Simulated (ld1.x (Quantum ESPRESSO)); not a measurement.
# Building the TM potential for U (Z = 92) (PBE, scalar-relativistic).

Input for ld1.x (Quantum ESPRESSO) 7.5:

```
&input
   title='U', zed=92., rel=1, dft='PBE', iswitch=3,
   config='[Rn] 5f3 6d0 7s0 7p0',
   nld=4, rlderiv=3.50, eminld=-5.0, emaxld=5.0, deld=0.02
 /
 &inputp
   pseudotype=2, tm=.true., lloc=0,
   nlcc=.true., rcore=0.85,
   file_pseudopw='U.UPF', file_wfcaegen='ae.wfc', file_wfcncgen='nc.wfc', file_beta='beta', file_chi='chi'
 /
4
6P  2  1   6.00   0.00  2.75  2.75  0.0
6D  3  2   0.00   0.00  2.20  2.20  0.0
5F  4  3   3.00   0.00  1.05  1.05  0.0
7S  1  0   0.00   0.00  3.20  3.20  0.0
 &test
   configts(1)='5f3 6p6 6d0 7s0 7p0'
 /
```

Command:

```bash
ld1.x < U.in > U.out
```

Resulting log (shortened: banner, matrices, multipoles, cross overlaps and the repeated all-electron block are left out):

```
Program LD1 v.7.5
     --------------------------- All-electron run ----------------------------

     U
     scalar relativistic calculation

     atomic number is 92.00
     dft =PBE   lsd =0 sic =0 latt =0  beta=0.20 tr2=1.0E-14
     Exchange-correlation= PBE
                           (   1   4   3   4   0   0   0)
     mesh =1291 r(mesh) =  99.80432 a.u. xmin = -7.00 dx = 0.01250
     1 Ry =  13.60569312 eV, c = 137.03599908

     n l     nl                  e(Ry)          e(Ha)          e(eV)
     1 0     1S 1( 2.00)     -8535.6678     -4267.8339   -116133.6764
     2 0     2S 1( 2.00)     -1597.2969      -798.6485    -21732.3316
     2 1     2P 1( 6.00)     -1326.3082      -663.1541    -18045.3425
     3 0     3S 1( 2.00)      -404.5326      -202.2663     -5503.9461
     3 1     3P 1( 6.00)      -329.3498      -164.6749     -4481.0317
     4 0     4S 1( 2.00)      -104.3342       -52.1671     -1419.5395
     4 1     4P 1( 6.00)       -79.7899       -39.8949     -1085.5968
     3 2     3D 1(10.00)      -264.3759      -132.1879     -3597.0170
     5 0     5S 1( 2.00)       -24.4688       -12.2344      -332.9156
     5 1     5P 1( 6.00)       -16.8931        -8.4465      -229.8423
     4 2     4D 1(10.00)       -55.1653       -27.5826      -750.5618
     6 0     6S 1( 2.00)        -5.1800        -2.5900       -70.4777
     5 2     5D 1(10.00)        -8.9386        -4.4693      -121.6155
     4 3     4F 1(14.00)       -29.0642       -14.5321      -395.4391
     6 1     6P 1( 6.00)        -3.3449        -1.6725       -45.5099
     5 3     5F 1( 3.00)        -1.8902        -0.9451       -25.7169
     6 2     6D 1( 0.00)        -1.6358        -0.8179       -22.2556
     7 0     7S 1( 0.00)        -1.6050        -0.8025       -21.8365
     7 1     7P 1( 0.00)        -1.1715        -0.5858       -15.9391

     final scf error:  2.6E-15 reached in  28 iterations

     Etot =  -55955.418520 Ry,  -27977.709260 Ha, -761312.252957 eV

     Ekin =   65900.248676 Ry,   32950.124338 Ha,  896618.560215 eV
     Encl = -141585.589295 Ry,  -70792.794648 Ha,-1926370.078592 eV
     Eh   =   20672.444461 Ry,   10336.222230 Ha,  281262.935435 eV
     Exc  =    -942.522362 Ry,    -471.261181 Ha,  -12823.670014 eV

     normalization and overlap integrals

     s(1S/1S) =  1.000000  <r> =   0.0136  <r2> =    0.0003  r(max) =   0.0082
     s(2S/2S) =  1.000000  <r> =   0.0573  <r2> =    0.0039  r(max) =   0.0481
     s(2P/2P) =  1.000000  <r> =   0.0534  <r2> =    0.0035  r(max) =   0.0414
     s(3S/3S) =  1.000000  <r> =   0.1478  <r2> =    0.0250  r(max) =   0.1358
     s(3P/3P) =  1.000000  <r> =   0.1521  <r2> =    0.0269  r(max) =   0.1392
     s(4S/4S) =  1.000000  <r> =   0.3201  <r2> =    0.1155  r(max) =   0.3060
     s(4P/4P) =  1.000000  <r> =   0.3449  <r2> =    0.1350  r(max) =   0.3257
     s(3D/3D) =  1.000000  <r> =   0.1383  <r2> =    0.0224  r(max) =   0.1140
     s(5S/5S) =  1.000000  <r> =   0.6669  <r2> =    0.4969  r(max) =   0.6317
     s(5P/5P) =  1.000000  <r> =   0.7513  <r2> =    0.6332  r(max) =   0.7070
     s(4D/4D) =  1.000000  <r> =   0.3580  <r2> =    0.1474  r(max) =   0.3298
     s(6S/6S) =  1.000000  <r> =   1.4649  <r2> =    2.3927  r(max) =   1.3542
     s(5D/5D) =  1.000000  <r> =   0.8833  <r2> =    0.8860  r(max) =   0.8011
     s(4F/4F) =  1.000000  <r> =   0.3546  <r2> =    0.1472  r(max) =   0.2839
     s(6P/6P) =  1.000000  <r> =   1.7826  <r2> =    3.5567  r(max) =   1.6132
     s(5F/5F) =  1.000000  <r> =   1.4116  <r2> =    2.4158  r(max) =   1.0547
     s(6D/6D) =  1.000000  <r> =   2.5502  <r2> =    7.3500  r(max) =   2.2050
     s(7S/7S) =  1.000000  <r> =   3.2792  <r2> =   11.9113  r(max) =   3.0517
     s(7P/7P) =  1.000000  <r> =   4.0097  <r2> =   17.8312  r(max) =   3.7743

     ------------------------ End of All-electron run ------------------------

     --------------------- Generating NC pseudopotential ---------------------

      Generating local pot.: lloc=0, matching radius rcloc =   3.2000

      Computing core charge for nlcc:

       r > 0.85 : true rho core
       r < 0.85 : rho core = a sin(br)/r    a=  50.21  b=   2.86

      Integrated core pseudo-charge :  24.74

      Wfc   6P  rcut= 2.727  Using Troullier-Martins method

      Wfc   6D  rcut= 2.178  Using Troullier-Martins method

      Wfc   5F  rcut= 1.055  Using Troullier-Martins method

     ------------------- End of pseudopotential generation -------------------

     Computing logarithmic derivative in   3.47982
     Computing logarithmic derivative in   3.47982
     Computing the partial wave expansion
       no projector for channel:   0
     R is outside the sphere for l=    1 j= 0.00
     R is outside the sphere for l=    2 j= 0.00
     R is outside the sphere for l=    3 j= 0.00

     ---------------------- Testing the pseudopotential ----------------------

     U
     scalar relativistic calculation

     atomic number is 92.00   valence charge is 12.00
     dft =PBE   lsd =0 sic =0 latt =0  beta=0.20 tr2=1.0E-14
     mesh =1291 r(mesh) =  99.80432 xmin = -7.00 dx = 0.01250

     n l     nl             e AE (Ry)        e PS (Ry)    De AE-PS (Ry)
     4 3     5F   1( 3.00)       -1.89015       -1.88985       -0.00030
     2 1     6P   1( 6.00)       -3.34492       -3.34492        0.00000
     3 2     6D   1( 0.00)       -1.63576       -1.63575       -0.00000
     1 0     7S   1( 0.00)       -1.60496       -1.60496        0.00000
     3 1     7P   1( 0.00)       -1.17150       -1.09402       -0.07748  !

     eps = 8.9E-16  iter =  5

     Etot =  -55955.418520 Ry,  -27977.709260 Ha, -761312.252957 eV
     Etotps =  -128.705999 Ry,     -64.353000 Ha,   -1751.134328 eV

     Ekin =      45.698106 Ry,      22.849053 Ha,     621.754400 eV
     Encl =     -79.843303 Ry,     -39.921651 Ha,   -1086.323478 eV
     Ehrt =      44.056620 Ry,      22.028310 Ha,     599.420848 eV
     Ecxc =     -73.335986 Ry,     -36.667993 Ha,    -997.786920 eV
     (Ecc =     -60.218354 Ry,     -30.109177 Ha,    -819.312448 eV)
     Epseu=     -65.281436 Ry,     -32.640718 Ha,    -888.199178 eV

     ---------------------- End of pseudopotential test ----------------------
```

Generation and configuration tests took about 2.4 s on one core of a shared server CPU.

Transferability test of the new file with ld1.x, input:

```
&input
   title='U', zed=92., rel=1, dft='PBE', iswitch=2,
   config='[Rn] 5f3 6d0 7s0 7p0'
 /
 &test
   file_pseudo='U.UPF', nconf=8,
   configts(1)='5f3 6p6 6d0 7s0 7p0',
   configts(2)='5f3 6p6 6d1 7s2 7p0',
   configts(3)='5f3 6p6 6d1 7s1 7p0',
   configts(4)='5f3 6p6 6d1 7s0 7p0',
   configts(5)='5f3 6p6 6d0 7s2 7p1',
   configts(6)='5f3 6p6 6d1 7s0 7p2',
   configts(7)='5f3 6p6 6d2 7s0 7p0',
   configts(8)='5f2 6p6 6d2 7s1 7p0'
 /
```

```bash
ld1.x < U.test.in > U.test.out
```

Pseudopotential blocks of its output, shortened (energy terms left out; the distinct warnings before each block abridged to one line each):

```
     ---------------------- Testing the pseudopotential ----------------------

     n l     nl             e AE (Ry)        e PS (Ry)    De AE-PS (Ry)
     4 3     5F   1( 3.00)       -1.89015       -1.88985       -0.00030
     2 1     6P   1( 6.00)       -3.34492       -3.34492        0.00000
     3 2     6D   1( 0.00)       -1.63576       -1.63575       -0.00000
     1 0     7S   1( 0.00)       -1.60496       -1.60496        0.00000
     3 1     7P   1( 0.00)       -1.17150       -1.09402       -0.07748  !

     eps = 1.2E-15  iter =  4

     Etot =  -55955.418520 Ry,  -27977.709260 Ha, -761312.252957 eV
     Etotps =  -128.705999 Ry,     -64.352999 Ha,   -1751.134323 eV

     ---------------------- End of pseudopotential test ----------------------

          ---------------------- Testing the pseudopotential ----------------------

     n l     nl             e AE (Ry)        e PS (Ry)    De AE-PS (Ry)
     4 3     5F   1( 3.00)       -0.24562       -0.25396        0.00834  !
     2 1     6P   1( 6.00)       -1.70801       -1.71050        0.00249
     3 2     6D   1( 1.00)       -0.17091       -0.16848       -0.00243
     1 0     7S   1( 2.00)       -0.31116       -0.31253        0.00137
     3 1     7P   1( 0.00)       -0.08447       -0.07043       -0.01404  !

     eps = 9.0E-15  iter = 16

     Etot =  -55958.130614 Ry,  -27979.065307 Ha, -761349.152876 eV
     Etotps =  -131.418688 Ry,     -65.709344 Ha,   -1788.042346 eV
     dEtot_ae =      -2.712094 Ry
     dEtot_ps =      -2.712690 Ry,   Delta E=       0.000596 Ry

     ---------------------- End of pseudopotential test ----------------------

          BEWARE! Errors in PS-KS equations
     ---------------------- Testing the pseudopotential ----------------------

     n l     nl             e AE (Ry)        e PS (Ry)    De AE-PS (Ry)
     4 3     5F   1( 3.00)       -0.68921       -0.69046        0.00125
     2 1     6P   1( 6.00)       -2.15432       -2.15221       -0.00210
     3 2     6D   1( 1.00)       -0.57868       -0.57519       -0.00348
     1 0     7S   1( 1.00)       -0.68279       -0.68387        0.00108
     3 1     7P   1( 0.00)       -0.39231       -0.36439       -0.02792  !

     eps = 1.7E-15  iter =  9

     Etot =  -55957.637736 Ry,  -27978.818868 Ha, -761342.446930 eV
     Etotps =  -130.924248 Ry,     -65.462124 Ha,   -1781.315138 eV
     dEtot_ae =      -2.219216 Ry
     dEtot_ps =      -2.218249 Ry,   Delta E=      -0.000967 Ry

     ---------------------- End of pseudopotential test ----------------------

          BEWARE! Errors in PS-KS equations
     ---------------------- Testing the pseudopotential ----------------------

     n l     nl             e AE (Ry)        e PS (Ry)    De AE-PS (Ry)
     4 3     5F   1( 3.00)       -1.20052       -1.19232       -0.00821  !
     2 1     6P   1( 6.00)       -2.66632       -2.65853       -0.00779  !
     3 2     6D   1( 1.00)       -1.04224       -1.03749       -0.00475
     1 0     7S   1( 0.00)       -1.09575       -1.09626        0.00051
     3 1     7P   1( 0.00)       -0.74369       -0.69791       -0.04579  !

     eps = 1.9E-15  iter = 10

     Etot =  -55956.752231 Ry,  -27978.376116 Ha, -761330.399020 eV
     Etotps =  -130.037528 Ry,     -65.018764 Ha,   -1769.250706 eV
     dEtot_ae =      -1.333711 Ry
     dEtot_ps =      -1.331530 Ry,   Delta E=      -0.002181 Ry

     ---------------------- End of pseudopotential test ----------------------

          Warning: n=4, l=3 expected 0 nodes, found 1
     ---------------------- Testing the pseudopotential ----------------------

     n l     nl             e AE (Ry)        e PS (Ry)    De AE-PS (Ry)
     4 3     5F   1( 3.00)       -0.42192       -0.46092        0.03900  !
     2 1     6P   1( 6.00)       -1.88262       -1.91449        0.03187  !
     3 2     6D   1( 0.00)       -0.29298       -0.31177        0.01878  !
     1 0     7S   1( 2.00)       -0.40299       -0.41775        0.01476  !
     3 1     7P   1( 1.00)       -0.14391       -0.13277       -0.01114  !

     eps = 9.9E-15  iter = 13

     Etot =  -55958.013485 Ry,  -27979.006743 Ha, -761347.559252 eV
     Etotps =  -131.281640 Ry,     -65.640820 Ha,   -1786.177710 eV
     dEtot_ae =      -2.594965 Ry
     dEtot_ps =      -2.575641 Ry,   Delta E=      -0.019323 Ry

     ---------------------- End of pseudopotential test ----------------------

          ---------------------- Testing the pseudopotential ----------------------

     n l     nl             e AE (Ry)        e PS (Ry)    De AE-PS (Ry)
     4 3     5F   1( 3.00)       -0.43862       -0.47231        0.03370  !
     2 1     6P   1( 6.00)       -1.90400       -1.93752        0.03352  !
     3 2     6D   1( 1.00)       -0.31856       -0.34532        0.02677  !
     1 0     7S   1( 0.00)       -0.42534       -0.44898        0.02364  !
     3 1     7P   1( 2.00)       -0.17111       -0.16649       -0.00463

     eps = 2.7E-15  iter = 15

     Etot =  -55957.648508 Ry,  -27978.824254 Ha, -761342.593486 eV
     Etotps =  -130.892831 Ry,     -65.446415 Ha,   -1780.887689 eV
     dEtot_ae =      -2.229988 Ry
     dEtot_ps =      -2.186832 Ry,   Delta E=      -0.043156 Ry

     ---------------------- End of pseudopotential test ----------------------

          BEWARE! Errors in PS-KS equations
     ---------------------- Testing the pseudopotential ----------------------

     n l     nl             e AE (Ry)        e PS (Ry)    De AE-PS (Ry)
     4 3     5F   1( 3.00)       -0.60241       -0.59156       -0.01085  !
     2 1     6P   1( 6.00)       -2.07018       -2.05967       -0.01051  !
     3 2     6D   1( 2.00)       -0.52157       -0.51583       -0.00574  !
     1 0     7S   1( 0.00)       -0.64005       -0.64237        0.00232
     3 1     7P   1( 0.00)       -0.36493       -0.34146       -0.02347  !

     eps = 1.9E-16  iter =  9

     Etot =  -55957.526533 Ry,  -27978.763266 Ha, -761340.933925 eV
     Etotps =  -130.806426 Ry,     -65.403213 Ha,   -1779.712090 eV
     dEtot_ae =      -2.108012 Ry
     dEtot_ps =      -2.100427 Ry,   Delta E=      -0.007585 Ry

     ---------------------- End of pseudopotential test ----------------------

          ---------------------- Testing the pseudopotential ----------------------

     n l     nl             e AE (Ry)        e PS (Ry)    De AE-PS (Ry)
     4 3     5F   1( 2.00)       -0.92198       -0.97910        0.05712  !
     2 1     6P   1( 6.00)       -2.31644       -2.34694        0.03050  !
     3 2     6D   1( 2.00)       -0.65296       -0.65355        0.00060
     1 0     7S   1( 1.00)       -0.72292       -0.71648       -0.00644  !
     3 1     7P   1( 0.00)       -0.41130       -0.37780       -0.03351  !

     eps = 6.3E-15  iter = 13

     Etot =  -55957.445943 Ry,  -27978.722972 Ha, -761339.837453 eV
     Etotps =  -130.705756 Ry,     -65.352878 Ha,   -1778.342411 eV
     dEtot_ae =      -2.027423 Ry
     dEtot_ps =      -1.999758 Ry,   Delta E=      -0.027665 Ry

     ---------------------- End of pseudopotential test ----------------------
```
